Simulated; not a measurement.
Basis sets compared for InEt2(NH2) (C4H12InN). Charge 0, multiplicity 1. Geometry B3LYP-D4/def2-SVP. The program on 4 threads of Arm Neoverse V2 on a shared host; times are rough, and most runs start from earlier orbitals.

Cartesian coordinates in Å:
```
C -1.303 -0.474 1.237
C -2.791 -0.227 0.975
C 2.190 0.403 -0.576
C 2.947 -0.798 0.001
In 0.012 0.356 -0.314
N -1.054 1.267 -1.803
H -0.990 -0.038 2.201
H -1.085 -1.554 1.307
H -3.427 -0.653 1.772
H -3.025 0.849 0.918
H -3.121 -0.677 0.024
H 2.535 1.342 -0.108
H 2.377 0.510 -1.658
H 4.038 -0.708 -0.150
H 2.781 -0.909 1.086
H 2.637 -1.747 -0.469
H -0.653 1.713 -2.623
H -2.067 1.345 -1.821
```

In the def2 sets In takes a core potential; there is no spin–orbit coupling.

Binding counts from free atoms (C triplet, In doublet, N quartet, H doublet) in the same basis, without a counterpoise term.

```json
{"level": "PBE-D4/def2-SVP", "functions": "156", "energy (Eh)": "-404.0695", "HOMO (eV)": "-4.94", "LUMO (eV)": "-0.96", "binding per atom (eV)": "3.78", "wall time": "1.9 s"}
{"level": "PBE0-D4/def2-SVP", "functions": "156", "energy (Eh)": "-404.1077", "HOMO (eV)": "-6.26", "LUMO (eV)": "-0.27", "binding per atom (eV)": "3.74", "wall time": "2.6 s"}
```

(1) Estimate the rows for PBE-D4/def2-TZVP (with forces), PBE0-D4/def2-TZVP.

## Answers

(1) 
```csv
level,functions,energy (Eh),HOMO (eV),LUMO (eV),binding per atom (eV),wall time
PBE-D4/def2-TZVP (with forces),277,-404.3246,-5.15,-1.14,3.77,3.8 s
PBE0-D4/def2-TZVP,277,-404.3547,-6.44,-0.44,3.72,6 s
```
